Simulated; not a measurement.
The gradient vanishes at this geometry of [AlH3Cl]− (point group C2v).

```xyz
5

Al    -0.2055     0.0000     0.0000
Cl     2.2136     0.0000     0.0000
H     -0.0541     1.6307     0.0000
H     -1.9000     0.0000     0.0000
H     -0.0541    -1.6307     0.0000
```
Charge -1, spin multiplicity 1.

**Question.** Is this stationary point a minimum or a saddle point for PBE/def2-TZVPD, restricted? Give the evidence from the Hessian.

**Answer.** First-order saddle, 658i cm⁻¹. Harmonic wavenumbers (cm⁻¹): 658i, 230, 546, 669, 845, 982, 1442, 1656, 1681. The lowest imaginary mode moves mainly H4, H3, H5. Stepping along it and relaxing lowers the energy by 38.8 kcal/mol: the bonds are kept, in a shape that is tetrahedral (that point against this one: Al–Cl 2.26 against 2.42 Å; Al–H 1.64 against 1.64/1.69 Å; sorted bond angles differing by up to 73°), and the point group is then C3v (minimum).
